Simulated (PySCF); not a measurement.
NICS in isomers of C5H3FN2O.

Probes without a nucleus sit at each ring's centroid and 1 Å off its mean plane on both sides; NICS is minus the shielding there, NICSzz its component along the normal. Level: GIAO PBE0/pcSseg-1 (PySCF, non-relativistic, gas phase) on the GFN2-xTB geometries, one conformer each. Atom numbers follow the mapped SMILES.

Question: Order these rings by mean NICS(1)zz, lowest (most negative) first (ppm).
A. ring C3–C4–C5–N6–N7–C8 in `[O:1]=[CH:2][c:3]1[cH:4][cH:5][n:6][n:7][c:8]1[F:9]`
B. ring C3–C4–C5–C7–N8–N9 in `[O:1]=[CH:2][c:3]1[cH:4][c:5]([F:6])[cH:7][n:8][n:9]1`
C. ring C2–N3–C4–C7–O9 in `[CH3:1][c:2]1[n:3][c:4]([C:5]#[N:6])[c:7]([F:8])[o:9]1`

Answer: B (-27.7), A (-26.4), C (-20.7).

```csv
SMILES,ring,NICS(0),NICS(1),NICS(1)zz,HOMA,rms pucker (Å),ring atoms with four or more neighbours
O=Cc1cc(F)cnn1,6-membered ring with 2 N; formal bonds all aromatic,-7.5,-11.7,-27.7,0.98,0.00,0
O=Cc1ccnnc1F,6-membered ring with 2 N; formal bonds all aromatic,-7.1,-11.3,-26.4,0.97,0.00,0
Cc1nc(C#N)c(F)o1,5-membered ring with N and O; formal bonds all aromatic,-11.3,-8.9,-20.7,0.44,0.00,0
```

NICS(0) gives another order. The isotropic NICS(1) gives the same order. HOMA uses Krygowski's 1993 parameters. NICS(1) and NICS(1)zz are means over the two faces.

Run times: 3 timed runs behind this (PBE0/pcSseg-1 NMR shielding; inputs of 12 atoms) needed 26 to 51 s of wall time each, on one thread of Arm Neoverse V1 or Intel Xeon at 2.7 GHz. The hosts were shared, so the times are rough.
